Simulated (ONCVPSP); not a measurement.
Scattering properties, ONCV potential for Nd

ONCVPSP 4.0.1 input, shortened (lines: element, Z, core and valence counts, functional; n l f; lmax; l rc ep ncon nbas qcut; lloc lpopt rc5 dvloc0; l nproj debl; icmod fcfact rcfact), PBE, scalar-relativistic:

```
  Nd 60.00    9    4        4      upf
    1    0    2.00
    2    0    2.00
    2    1    6.00
    3    0    2.00
    3    1    6.00
    3    2   10.00
    4    0    2.00
    4    1    6.00
    4    2   10.00
    4    3    4.00
    5    0    2.00
    5    1    6.00
    6    0    2.00
    3
    0    2.75    0.00    4    7    3.30
    1    2.25    0.00    4    8    5.30
    2    2.15    0.03    3    6    3.80
    3    1.75    0.00    4    8   11.00
    4    4    1.30    0.00
    0    2    0.50
    1    2    1.90
    2    3    0.50
    3    3    1.00
    0    0.00    0.00
```

In the d channel the program set the typed energies aside and used 0.050, 0.550, 1.050 Ha.

The phase is arctan(r·R′/R) of the radial function R(r), unwrapped; energies in Ha, scanned from -3 to 5 Ha. A pole is an energy at which the radial function vanishes at the test radius. The pseudo phase is shifted by a multiple of π to meet the all-electron one at the reference energy, and phase errors are pseudo minus all-electron; the curves can meet again beyond the range given. Levels narrower than the energy grid can be missing from the lists of poles.

```csv
channel,radius (bohr),reference energy (Ha),"poles, all-electron","poles, pseudo",unbroken range about the reference energy with phases within 0.05 rad,phase error 1 Ha above the reference energy (rad)
s,2.80,-0.13,"-1.42, 1.81","-1.42, 1.05, 2.03",below 0.9,-0.034
p,2.28,-0.81,"-0.28, 4.92","-0.28, 4.52",below 4.9,-0.000
d,2.19,0.05,1.39,1.39,below 3.5,-0.000
f,1.78,-0.06,0.23,0.23,the whole range,+0.000
```

Note: no bound ghost flagged; GHOST(+) flagged for s at 29.9 eV.

Phases in the f channel:

```json
{"E (Ha)": "-2.98", "all-electron": "1.291", "pseudo": "1.291"}
{"E (Ha)": "-2.76", "all-electron": "1.278", "pseudo": "1.278"}
{"E (Ha)": "-2.54", "all-electron": "1.263", "pseudo": "1.263"}
{"E (Ha)": "-2.32", "all-electron": "1.246", "pseudo": "1.246"}
{"E (Ha)": "-2.10", "all-electron": "1.225", "pseudo": "1.225"}
{"E (Ha)": "-1.88", "all-electron": "1.200", "pseudo": "1.200"}
{"E (Ha)": "-1.66", "all-electron": "1.168", "pseudo": "1.168"}
{"E (Ha)": "-1.44", "all-electron": "1.127", "pseudo": "1.127"}
{"E (Ha)": "-1.22", "all-electron": "1.070", "pseudo": "1.070"}
{"E (Ha)": "-1.00", "all-electron": "0.985", "pseudo": "0.985"}
{"E (Ha)": "-0.78", "all-electron": "0.841", "pseudo": "0.841"}
{"E (Ha)": "-0.56", "all-electron": "0.541", "pseudo": "0.541"}
{"E (Ha)": "-0.34", "all-electron": "-0.181", "pseudo": "-0.181"}
{"E (Ha)": "-0.12", "all-electron": "-1.045", "pseudo": "-1.045"}
{"E (Ha)": "0.10", "all-electron": "-1.444", "pseudo": "-1.444"}
{"E (Ha)": "0.32", "all-electron": "-1.638", "pseudo": "-1.638"}
{"E (Ha)": "0.54", "all-electron": "-1.768", "pseudo": "-1.768"}
{"E (Ha)": "0.76", "all-electron": "-1.878", "pseudo": "-1.878"}
{"E (Ha)": "0.98", "all-electron": "-1.993", "pseudo": "-1.993"}
{"E (Ha)": "1.20", "all-electron": "-2.132", "pseudo": "-2.132"}
{"E (Ha)": "1.42", "all-electron": "-2.320", "pseudo": "-2.320"}
{"E (Ha)": "1.64", "all-electron": "-2.595", "pseudo": "-2.595"}
{"E (Ha)": "1.86", "all-electron": "-2.983", "pseudo": "-2.983"}
{"E (Ha)": "2.08", "all-electron": "-3.424", "pseudo": "-3.424"}
{"E (Ha)": "2.30", "all-electron": "-3.788", "pseudo": "-3.788"}
{"E (Ha)": "2.52", "all-electron": "-4.037", "pseudo": "-4.037"}
{"E (Ha)": "2.74", "all-electron": "-4.202", "pseudo": "-4.202"}
{"E (Ha)": "2.96", "all-electron": "-4.314", "pseudo": "-4.314"}
{"E (Ha)": "3.18", "all-electron": "-4.395", "pseudo": "-4.395"}
{"E (Ha)": "3.40", "all-electron": "-4.457", "pseudo": "-4.457"}
{"E (Ha)": "3.62", "all-electron": "-4.505", "pseudo": "-4.505"}
{"E (Ha)": "3.84", "all-electron": "-4.543", "pseudo": "-4.543"}
{"E (Ha)": "4.06", "all-electron": "-4.576", "pseudo": "-4.576"}
{"E (Ha)": "4.28", "all-electron": "-4.604", "pseudo": "-4.604"}
{"E (Ha)": "4.50", "all-electron": "-4.628", "pseudo": "-4.628"}
{"E (Ha)": "4.72", "all-electron": "-4.650", "pseudo": "-4.650"}
{"E (Ha)": "4.94", "all-electron": "-4.670", "pseudo": "-4.670"}
```

The ONCVPSP run behind this took 9.4 s of wall time on one thread (processor not recorded).
